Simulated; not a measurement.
Reaction (substitution at a C–O bond): `CO[Si]C` + `FC1N[SiH2]1` → `CN1[SiH2]C1F` + `C[Si]O`

Isolated molecules relaxed with PBE0-D4/def2-TZVP; ΔE leaves out vibrations. CCSD(T)/CBS is the MP2 limit (def2-TZVPP, def2-QZVPP) plus CCSD(T) − MP2 in def2-TZVPP, frozen cores. This one scheme is used for every species. Functionals use def2-TZVPP. B3LYP here is the variant with VWN-RPA as its local correlation; programs differ in this. Each species was taken in one conformer, which may not be the lowest.

`CO[Si]C`:

Cartesian coordinates in Å:
```
C -1.282 -0.879 -0.126
O -1.340 0.525 -0.201
Si -0.209 1.717 -0.110
C 1.415 0.749 0.150
H -1.671 -1.304 -1.055
H -0.265 -1.246 0.032
H -1.914 -1.220 0.698
H 1.621 0.064 -0.682
H 1.392 0.150 1.068
H 2.253 1.445 0.225
```

`FC1N[SiH2]1`:

Cartesian coordinates in Å:
```
F -0.886 1.114 1.485
C -0.533 0.017 0.726
N -0.667 0.193 -0.679
Si 0.984 -0.051 -0.331
H -0.982 -0.865 1.184
H -1.439 -0.149 -1.227
H 1.630 -1.354 -0.623
H 1.894 1.095 -0.536
```

`CN1[SiH2]C1F`:

Cartesian coordinates in Å:
```
C -0.690 1.413 -0.038
N 0.063 0.193 -0.094
Si 1.363 -0.822 0.279
C -0.409 -1.132 -0.165
F -0.791 -1.565 -1.429
H -1.176 1.620 -0.996
H -0.023 2.245 0.191
H -1.463 1.368 0.739
H 1.853 -0.916 1.679
H 2.468 -0.966 -0.697
H -1.195 -1.438 0.531
```

`C[Si]O`:

Z-matrix (Å, degrees):
```
C
Si 1 1.905
H 1 1.093 2 112.5
H 1 1.098 2 110.4 3 120.8
H 1 1.098 2 110.4 3 -120.7
O 2 1.656 1 100.5 3 -179.8
H 6 0.962 2 119.1 1 -0.0
```

```json
{"level": "PBE-D4", "ΔE (kJ/mol)": "-32.3", "difference from CCSD(T)/CBS": "0.3"}
{"level": "r2SCAN-D4", "ΔE (kJ/mol)": "-30.4", "difference from CCSD(T)/CBS": "2.2"}
{"level": "PBE0-D4", "ΔE (kJ/mol)": "-33.0", "difference from CCSD(T)/CBS": "-0.4"}
{"level": "B3LYP-D4", "ΔE (kJ/mol)": "-29.7", "difference from CCSD(T)/CBS": "2.9"}
{"level": "ωB97X-V", "ΔE (kJ/mol)": "-30.3", "difference from CCSD(T)/CBS": "2.3"}
{"level": "ωB97M-V", "ΔE (kJ/mol)": "-31.0", "difference from CCSD(T)/CBS": "1.6"}
{"level": "B2PLYP", "ΔE (kJ/mol)": "-31.5", "difference from CCSD(T)/CBS": "1.1"}
{"level": "PBE", "ΔE (kJ/mol)": "-32.2", "difference from CCSD(T)/CBS": "0.4"}
{"level": "r2SCAN", "ΔE (kJ/mol)": "-30.3", "difference from CCSD(T)/CBS": "2.3"}
{"level": "PBE0", "ΔE (kJ/mol)": "-32.9", "difference from CCSD(T)/CBS": "-0.3"}
{"level": "B3LYP", "ΔE (kJ/mol)": "-29.8", "difference from CCSD(T)/CBS": "2.8"}
{"level": "HF/def2-TZVPP", "ΔE (kJ/mol)": "-28.1", "difference from CCSD(T)/CBS": "4.5"}
{"level": "MP2/def2-TZVPP", "ΔE (kJ/mol)": "-36.6", "difference from CCSD(T)/CBS": "-4.0"}
{"level": "SCS-MP2/def2-TZVPP", "ΔE (kJ/mol)": "-33.7", "difference from CCSD(T)/CBS": "-1.1"}
{"level": "CCSD/def2-TZVPP", "ΔE (kJ/mol)": "-32.0", "difference from CCSD(T)/CBS": "0.6"}
{"level": "CCSD(T)/def2-TZVPP", "ΔE (kJ/mol)": "-32.1", "difference from CCSD(T)/CBS": "0.5"}
{"level": "HF/def2-QZVPP", "ΔE (kJ/mol)": "-27.5", "difference from CCSD(T)/CBS": "5.1"}
{"level": "MP2/def2-QZVPP", "ΔE (kJ/mol)": "-36.7", "difference from CCSD(T)/CBS": "-4.1"}
{"level": "SCS-MP2/def2-QZVPP", "ΔE (kJ/mol)": "-33.9", "difference from CCSD(T)/CBS": "-1.3"}
{"level": "HF/CBS(def2)", "ΔE (kJ/mol)": "-27.4", "difference from CCSD(T)/CBS": "5.2"}
{"level": "MP2/CBS(def2)", "ΔE (kJ/mol)": "-37.2", "difference from CCSD(T)/CBS": "-4.6"}
{"level": "CCSD/CBS(def2)", "ΔE (kJ/mol)": "-32.5", "difference from CCSD(T)/CBS": "0.1"}
{"level": "CCSD(T)/CBS", "ΔE (kJ/mol)": "-32.6", "difference from CCSD(T)/CBS": "0"}
```

Largest T1 diagnostic among the species: 0.014.

In def2-TZVPP, CCSD(T) changes the Hartree–Fock value by −4.0 kJ/mol (the triples alone add −0.0 kJ/mol) and MP2 changes it by −8.6 kJ/mol.

CCSD(T)/CBS has its own doubt, a few kJ/mol and more with outer-core shells, so smaller differences from it don't rank the levels.

Wall times of runs on species here (7 to 11 atoms): PBE-D4/def2-TZVPP single point (4 runs), 2.1 to 3 s each on 2 to 4 threads; CCSD(T)/def2-QZVPP single point, 4.2 s on one NVIDIA H100 GPU, with 2 threads; r2SCAN-D4/def2-TZVPP single point (4 runs), 2.9 to 5.5 s each on 2 to 4 threads; wB97M-V/def2-TZVPP single point (4 runs), 6 to 12 s each on 2 to 4 threads; PBE0-D4/def2-TZVP relaxation (4 runs), 33 to 71 s each on 2 to 4 threads; PBE0-D4/def2-TZVP vibrational analysis (3 runs), 72 s to 2.7 min each on 2 threads. The processor was Arm Neoverse V1 (where recorded). Some hosts and some GPUs were shared with other jobs. The program was a development build.
